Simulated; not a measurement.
The multiplicity was assumed; other spin states weren't computed.

# Sc@Si16- (charge -1, multiplicity 1)

Method: r2SCAN-D4/def2-SVPD // PBE-D3(BJ)/def2-SVP run with an electronic-structure code.

The HOMO comes out as -2.59 eV. The LUMO comes out as -0.07 eV and the HOMO–LUMO gap is 2.53 eV. The charge on the central atom (Mulliken) is -1.09 e. The total energy is -5391.0033 Ha and the cost is around 12 core-minutes (rough).

Bonded distances (Å): Sc1–Si2 2.854, Sc1–Si3 2.855, Sc1–Si4 2.854, Sc1–Si5 2.852, Sc1–Si6 2.853, Sc1–Si7 2.853, Sc1–Si8 2.854, Sc1–Si9 2.674, Sc1–Si10 2.852, Sc1–Si11 2.674, Sc1–Si12 2.675, Sc1–Si13 2.854, Sc1–Si14 2.674, Sc1–Si15 2.854, Sc1–Si16 2.854, Sc1–Si17 2.855, Si2–Si6 2.463, Si2–Si8 2.465, Si2–Si17 2.399, Si3–Si6 2.400, Si3–Si7 2.464, Si3–Si15 2.463, Si4–Si5 2.463, Si4–Si7 2.398, Si4–Si13 2.464, Si5–Si8 2.399, Si5–Si13 2.462, Si6–Si8 2.464, Si7–Si15 2.464, Si10–Si13 2.399, Si10–Si16 2.463, Si10–Si17 2.464, Si15–Si16 2.399, Si16–Si17 2.464. Bond angles (°): Si2–Sc1–Si3 95.9, Si2–Sc1–Si4 144.5, Si2–Sc1–Si5 94.3, Si2–Sc1–Si6 51.1, Si2–Sc1–Si7 146.4, Si2–Sc1–Si8 51.2, Si2–Sc1–Si9 57.8, Si2–Sc1–Si10 94.3, Si2–Sc1–Si11 100.4, Si2–Sc1–Si12 150.1, Si2–Sc1–Si13 116.9, Si2–Sc1–Si14 58.9, Si2–Sc1–Si15 116.7, Si2–Sc1–Si16 95.8, Si2–Sc1–Si17 49.7, Si3–Sc1–Si4 94.1, Si3–Sc1–Si5 116.8, Si3–Sc1–Si6 49.7, Si3–Sc1–Si7 51.1, Si3–Sc1–Si8 94.2, Si3–Sc1–Si9 150.1, Si3–Sc1–Si10 146.3, Si3–Sc1–Si11 57.7, Si3–Sc1–Si12 100.4, Si3–Sc1–Si13 144.4, Si3–Sc1–Si14 59.1, Si3–Sc1–Si15 51.1, Si3–Sc1–Si16 95.9, Si3–Sc1–Si17 117.0, Si4–Sc1–Si5 51.1, Si4–Sc1–Si6 116.7, Si4–Sc1–Si7 49.7, Si4–Sc1–Si8 94.2, Si4–Sc1–Si9 100.5, Si4–Sc1–Si10 95.9, Si4–Sc1–Si11 57.8, Si4–Sc1–Si12 59.1, Si4–Sc1–Si13 51.2, Si4–Sc1–Si14 150.1, Si4–Sc1–Si15 96.0, Si4–Sc1–Si16 117.0, Si4–Sc1–Si17 146.3, Si5–Sc1–Si6 95.9, Si5–Sc1–Si7 95.9, Si5–Sc1–Si8 49.7, Si5–Sc1–Si9 57.8, Si5–Sc1–Si10 94.2, Si5–Sc1–Si11 59.1, Si5–Sc1–Si12 100.5, Si5–Sc1–Si13 51.1, Si5–Sc1–Si14 150.0, Si5–Sc1–Si15 146.5, Si5–Sc1–Si16 144.5, Si5–Sc1–Si17 116.7, Si6–Sc1–Si7 95.9, Si6–Sc1–Si8 51.2, Si6–Sc1–Si9 100.4, Si6–Sc1–Si10 144.6, Si6–Sc1–Si11 59.0, Si6–Sc1–Si12 150.1, Si6–Sc1–Si13 146.4, Si6–Sc1–Si14 57.8, Si6–Sc1–Si15 94.2, Si6–Sc1–Si16 116.7, Si6–Sc1–Si17 94.3, Si7–Sc1–Si8 116.9, Si7–Sc1–Si9 150.1, Si7–Sc1–Si10 116.6, Si7–Sc1–Si11 59.1, Si7–Sc1–Si12 57.7, Si7–Sc1–Si13 94.2, Si7–Sc1–Si14 100.5, Si7–Sc1–Si15 51.2, Si7–Sc1–Si16 94.2, Si7–Sc1–Si17 144.5, Si8–Sc1–Si9 59.0, Si8–Sc1–Si10 116.9, Si8–Sc1–Si11 57.8, Si8–Sc1–Si12 150.2, Si8–Sc1–Si13 95.9, Si8–Sc1–Si14 100.3, Si8–Sc1–Si15 144.4, Si8–Sc1–Si16 146.3, Si8–Sc1–Si17 95.8, Si9–Sc1–Si10 57.9, Si9–Sc1–Si11 109.5, Si9–Sc1–Si12 109.5, Si9–Sc1–Si13 59.1, Si9–Sc1–Si14 109.4, Si9–Sc1–Si15 150.1, Si9–Sc1–Si16 100.4, Si9–Sc1–Si17 58.9, Si10–Sc1–Si11 150.1, Si10–Sc1–Si12 58.9, Si10–Sc1–Si13 49.7, Si10–Sc1–Si14 100.4, Si10–Sc1–Si15 95.8, Si10–Sc1–Si16 51.2, Si10–Sc1–Si17 51.1, Si11–Sc1–Si12 109.5, Si11–Sc1–Si13 100.4, Si11–Sc1–Si14 109.4, Si11–Sc1–Si15 100.4, Si11–Sc1–Si16 150.1, Si11–Sc1–Si17 150.1, Si12–Sc1–Si13 57.8, Si12–Sc1–Si14 109.5, Si12–Sc1–Si15 59.0, Si12–Sc1–Si16 57.8, Si12–Sc1–Si17 100.4, Si13–Sc1–Si14 150.1, Si13–Sc1–Si15 116.9, Si13–Sc1–Si16 94.3, Si13–Sc1–Si17 95.8, Si14–Sc1–Si15 57.8, Si14–Sc1–Si16 59.0, Si14–Sc1–Si17 57.9, Si15–Sc1–Si16 49.7, Si15–Sc1–Si17 94.3, Si16–Sc1–Si17 51.1, Sc1–Si2–Si6 64.4, Sc1–Si2–Si8 64.4, Sc1–Si2–Si17 65.2, Si6–Si2–Si8 60.0, Si6–Si2–Si17 118.8, Si8–Si2–Si17 121.2, Sc1–Si3–Si6 65.1, Sc1–Si3–Si7 64.4, Sc1–Si3–Si15 64.4, Si6–Si3–Si7 121.3, Si6–Si3–Si15 118.5, Si7–Si3–Si15 60.0, Sc1–Si4–Si5 64.4, Sc1–Si4–Si7 65.1, Sc1–Si4–Si13 64.4, Si5–Si4–Si7 121.4, Si5–Si4–Si13 60.0, Si7–Si4–Si13 118.5, Sc1–Si5–Si4 64.5, Sc1–Si5–Si8 65.2, Sc1–Si5–Si13 64.5, Si4–Si5–Si8 118.7, Si4–Si5–Si13 60.0, Si8–Si5–Si13 121.4, Sc1–Si6–Si2 64.4, Sc1–Si6–Si3 65.2, Sc1–Si6–Si8 64.4, Si2–Si6–Si3 121.3, Si2–Si6–Si8 60.0, Si3–Si6–Si8 118.7, Sc1–Si7–Si3 64.5, Sc1–Si7–Si4 65.2, Sc1–Si7–Si15 64.4, Si3–Si7–Si4 118.6, Si3–Si7–Si15 60.0, Si4–Si7–Si15 121.4, Sc1–Si8–Si2 64.4, Sc1–Si8–Si5 65.1, Sc1–Si8–Si6 64.4, Si2–Si8–Si5 118.6, Si2–Si8–Si6 60.0, Si5–Si8–Si6 121.2, Sc1–Si10–Si13 65.2, Sc1–Si10–Si16 64.5, Sc1–Si10–Si17 64.5, Si13–Si10–Si16 118.8, Si13–Si10–Si17 121.2, Si16–Si10–Si17 60.0, Sc1–Si13–Si4 64.4, Sc1–Si13–Si5 64.4, Sc1–Si13–Si10 65.1, Si4–Si13–Si5 60.0, Si4–Si13–Si10 121.2, Si5–Si13–Si10 118.6, Sc1–Si15–Si3 64.5, Sc1–Si15–Si7 64.4, Sc1–Si15–Si16 65.2, Si3–Si15–Si7 60.0, Si3–Si15–Si16 121.3, Si7–Si15–Si16 118.6, Sc1–Si16–Si10 64.4, Sc1–Si16–Si15 65.1, Sc1–Si16–Si17 64.5, Si10–Si16–Si15 121.1, Si10–Si16–Si17 60.0, Si15–Si16–Si17 118.8, Sc1–Si17–Si2 65.1, Sc1–Si17–Si10 64.4, Sc1–Si17–Si16 64.4, Si2–Si17–Si10 118.8, Si2–Si17–Si16 121.1, Si10–Si17–Si16 60.0.
Charge -1, spin multiplicity 1.
